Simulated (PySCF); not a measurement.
Two-dimensional NMR puzzle

Compound of formula C6H11NSi2. Correlations simulated from computed shifts and the bond graph:

HSQC (one-bond C–H):
```csv
δH,δC
7.48,135.1
6.98,122.5
6.77,118.5
```

COSY cross peaks (H two or three bonds apart, from the bond graph; peaks can be absent where the dihedral angle is near 90°):
```csv
δH,δH
7.48,6.98
7.48,6.77
5.18,3.50
```

HMBC (two and three bonds, from the bond graph):
```csv
δH,δC
7.48,"151.9, 135.1, 122.5, 118.5"
6.98,"135.1, 118.5"
6.77,"151.9, 135.1, 122.5, 118.5"
5.18,151.9
```

Carbons without hydrogens: δ 151.9.

No solvent model, relativity neglected, a single conformation, rapidly exchanging positions averaged. Geometry: GFN2-xTB; shieldings: GIAO PBE0/pcSseg-1; PySCF 2.14.

References, each an isolated molecule treated in the same way: 1H (31.72 ppm) and 13C (186.93 ppm) vs TMS.

Exchangeable hydrogens are left out of these lists.

Which molecule is this?

Answers

SMILES c1c(N[SiH2][SiH3])cccc1.

Structure with atom numbers: `[SiH3:1][SiH2:2][NH:3][c:4]1[cH:5][cH:6][cH:7][cH:8][cH:9]1` (H(Xn): hydrogen on atom n).

- δC 151.9 is C4, an aromatic carbon bearing nitrogen.
- δC 135.1 is C6/C8, an aromatic CH (δH 7.48).
- δC 122.5 is C7, an aromatic CH (δH 6.98).
- δC 118.5 is C5/C9, an aromatic CH (δH 6.77).
- HMBC from δH 7.48 reaches the proton-free carbon C4.
- HMBC from δH 6.77 reaches the proton-free carbon C4.
- HMBC from δH 5.18 reaches the proton-free carbon C4.
- COSY links 7.48–6.98, 7.48–6.77, 5.18–3.50.

The data come from this structure; uniqueness wasn't tested.

The OH or NH signal is concentration- and solvent-dependent in practice; the value given is the gas-phase one. Shifts are as computed. Against solution values, carbons near 30 ppm lie about +3 ppm off and those near 130 ppm about +5 ppm. Of 1211 compounds with measured shifts, 218 miss one by over three times the rms of a fit or turn the order of signals round; such compounds aren't used in these exercises.

Time and hardware: the PBE0/pcSseg-1 NMR shielding run behind this (20 atoms in its input) took 37 s on one thread (processor not recorded).
